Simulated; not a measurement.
C₆H₂₉O₂₀Sn₁₂³⁺ (relaxed from a model of [(RSn)12O14(OH)6]2+, R = Me/H, whose bonding it doesn't keep), 67 atoms. Hardware: 11 threads of AMD EPYC 7R13 on a shared host and a whole NVIDIA H100 80GB HBM3.

In the def2 sets Sn takes a core potential; there is no spin–orbit coupling. Correlated methods freeze 74 core orbitals; core or outer-core shells of Sn are correlated, in sets that lack core-valence functions. Single mean-field runs in def2-SVP, def2-TZVP are fitted with def2-universal-jkfit.

How many basis functions does each of these runs have, and roughly what does it cost? PBE0-D4/def2-TZVP, charge 3 singlet, energy and forces, from earlier orbitals; RPA@PBE/def2-SVP, charge 3 singlet, energy, from earlier orbitals; PBE-D4/def2-TZVP, charge 3 singlet, energy, from earlier orbitals; PBE-D4/def2-SVP, charge 3 singlet, energy, from earlier orbitals; PBE-D4/def2-TZVP, charge 3 triplet at the geometry of the charge 3 singlet, energy, from earlier orbitals; PBE0-D4/def2-SVP, charge 3 singlet, energy, from earlier orbitals; MP2/def2-SVP, charge 3 singlet, energy, from earlier orbitals; B3LYP-D4/def2-TZVP, charge 3 singlet, energy and forces, from earlier orbitals; PBE-D4/def2-SVP, charge 3 singlet, relaxation, 33 steps; PBE0-D4/def2-TZVP, charge 3 triplet at the geometry of the charge 3 singlet, energy; r2SCAN-D4/def2-TZVP, charge 3 singlet, energy, from earlier orbitals.

Other jobs shared the machine, so times can vary by a factor of up to 3.

```
                                                                                                      run  functions  fitting or Cholesky vectors  wall time  peak host memory (GiB)
                                         PBE-D4/def2-SVP, charge 3 singlet, energy, from earlier orbitals        821                         5128      6.5 s                     1.4
                                        PBE0-D4/def2-SVP, charge 3 singlet, energy, from earlier orbitals        821                         5128        7 s                     1.4
                                        PBE-D4/def2-TZVP, charge 3 singlet, energy, from earlier orbitals       1580                         5128       11 s                     1.8
                                     r2SCAN-D4/def2-TZVP, charge 3 singlet, energy, from earlier orbitals       1580                         5128       12 s                     1.8
                                            MP2/def2-SVP, charge 3 singlet, energy, from earlier orbitals        821                         9034       14 s                     2.3
                           B3LYP-D4/def2-TZVP, charge 3 singlet, energy and forces, from earlier orbitals       1580                         5128       19 s                     5.5
                            PBE0-D4/def2-TZVP, charge 3 singlet, energy and forces, from earlier orbitals       1580                         5128       20 s                     5.5
                                        RPA@PBE/def2-SVP, charge 3 singlet, energy, from earlier orbitals        821                         9034       22 s                     9.2
PBE-D4/def2-TZVP, charge 3 triplet at the geometry of the charge 3 singlet, energy, from earlier orbitals       1580                         5128       35 s                     2.9
                      PBE0-D4/def2-TZVP, charge 3 triplet at the geometry of the charge 3 singlet, energy       1580                         5128       83 s                       3
                                                  PBE-D4/def2-SVP, charge 3 singlet, relaxation, 33 steps        821                         5128    2.3 min                     1.5
```
